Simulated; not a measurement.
The numbers below are computed, except where a source is named.
Mt44+, configuration [Kr] 4d10 4f14 5s2 5p3 (not the ground configuration).

Level of theory: Dirac Kohn-Sham, BLYP, spin-unpolarised, spherical densities, finite nucleus; open shells are shared between the two j in proportion to 2j + 1; Fermi nuclear charge, rms radius 6.02 fm (estimated from 0.836 A^(1/3) + 0.57 fm) (a radial shooting solver on a logarithmic mesh with Libxc functionals).

Energy parts (eV):
total: -1167604.64
kinetic: 1627595.19
electron-nucleus: -3083626.36
Hartree: 304690.26
exchange-correlation: -16263.73

Orbitals (lengths in bohr, moments of r in powers of bohr; r(max) is where P^2 peaks):
| orbital | occ. | eigenvalue (eV) | <r^2> | r(max) |
|---|---|---|---|---|
| 1s1/2 | 2 | -179463.0 | 0.0001552 | 0.005677 |
| 2s1/2 | 2 | -37295.09 | 0.002213 | 0.03651 |
| 2p1/2 | 2 | -36346.98 | 0.001441 | 0.02424 |
| 2p3/2 | 4 | -27043.16 | 0.002588 | 0.03571 |
| 3s1/2 | 2 | -11086.49 | 0.01451 | 0.1046 |
| 3p1/2 | 2 | -10626.63 | 0.01270 | 0.09533 |
| 3p3/2 | 4 | -8381.379 | 0.01861 | 0.1175 |
| 3d3/2 | 4 | -7660.542 | 0.01364 | 0.08901 |
| 3d5/2 | 6 | -7262.343 | 0.01515 | 0.09452 |
| 4s1/2 | 2 | -4208.403 | 0.06431 | 0.2305 |
| 4p1/2 | 2 | -3985.435 | 0.06238 | 0.2246 |
| 4p3/2 | 4 | -3335.874 | 0.08516 | 0.2647 |
| 4d3/2 | 4 | -2987.984 | 0.08037 | 0.2501 |
| 4d5/2 | 6 | -2877.823 | 0.08668 | 0.2604 |
| 4f5/2 | 6 | -2425.177 | 0.07299 | 0.2121 |
| 4f7/2 | 8 | -2392.154 | 0.07564 | 0.2164 |
| 5s1/2 | 2 | -2088.664 | 0.2226 | 0.4460 |
| 5p1/2 | 1 | -1985.355 | 0.2267 | 0.4481 |
| 5p3/2 | 2 | -1758.450 | 0.2878 | 0.5106 |

The highest occupied level is 5p3/2 at -1758.4 eV. Summed over all electrons, <r^2> = 4.018 bohr^2, which gives a Langevin (diamagnetic) susceptibility term of -3.18 x 10^-6 cm^3/mol.

Time and hardware: the calculation behind this took 0.11 s on one thread (processor not recorded).
